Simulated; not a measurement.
Starting geometry of a relaxation: Si(Me)4 (intended: SMILES C[Si](C)(C)C), torsions set: C1-Si2-C3-H9 = 180 deg, C1-Si2-C4-H12 = 180 deg.

```xyz
17

C     -0.3938    -1.2145    -1.4192
Si     0.0000    -0.0023     0.0020
C     -0.0017     1.7856    -0.6679
C     -1.3249    -0.1621     1.3648
C      1.7202    -0.4094     0.7223
H     -1.3680    -1.0122    -1.8545
H     -0.3984    -2.2437    -1.0725
H      0.3411    -1.1427    -2.2156
H      0.2196     2.5024     0.1176
H     -0.9681     2.0492    -1.0876
H      0.7406     1.9178    -1.4495
H     -1.1274     0.5168     2.1889
H     -2.3174     0.0652     0.9863
H     -1.3548    -1.1686     1.7718
H      1.7580    -1.4219     1.1131
H      2.4951    -0.3229    -0.0338
H      1.9796     0.2635     1.5342
```
Charge 0, spin multiplicity 1.

**Question.** Describe the outcome of relaxing it with PBE0/def2-TZVP, restricted.

**Answer.** After 4 energy evaluations the energy has fallen by 1.12 kcal/mol and the intended bonds are there. The end point (Td): minimum. The set torsions now read 180, 180°.

Final geometry:
Bond lengths (Å): C1–Si2 1.878, C1–H6 1.094, C1–H7 1.094, C1–H8 1.094, Si2–C3 1.878, Si2–C4 1.878, Si2–C5 1.878, C3–H9 1.094, C3–H10 1.094, C3–H11 1.094, C4–H12 1.094, C4–H13 1.094, C4–H14 1.094, C5–H15 1.094, C5–H16 1.094, C5–H17 1.094; angles (°): Si2–C1–H6 111.2, Si2–C1–H7 111.2, Si2–C1–H8 111.2, H6–C1–H7 107.7, H6–C1–H8 107.7, H7–C1–H8 107.7, C1–Si2–C3 109.5, C1–Si2–C4 109.5, C1–Si2–C5 109.5, C3–Si2–C4 109.5, C3–Si2–C5 109.5, C4–Si2–C5 109.5, Si2–C3–H9 111.2, Si2–C3–H10 111.2, Si2–C3–H11 111.2, H9–C3–H10 107.7, H9–C3–H11 107.7, H10–C3–H11 107.7, Si2–C4–H12 111.2, Si2–C4–H13 111.2, Si2–C4–H14 111.2, H12–C4–H13 107.7, H12–C4–H14 107.7, H13–C4–H14 107.7, Si2–C5–H15 111.2, Si2–C5–H16 111.2, Si2–C5–H17 111.2, H15–C5–H16 107.7, H15–C5–H17 107.7, H16–C5–H17 107.7.

Bonds are judged by distance (1.2 times the sum of covalent radii, 1.32 for bridging hydrogen, 1.5 where pieces are held stiffly; atoms across a flat four-ring of two O, N, S or halogen bridges, and doubly bridged s-block atoms, are not joined).
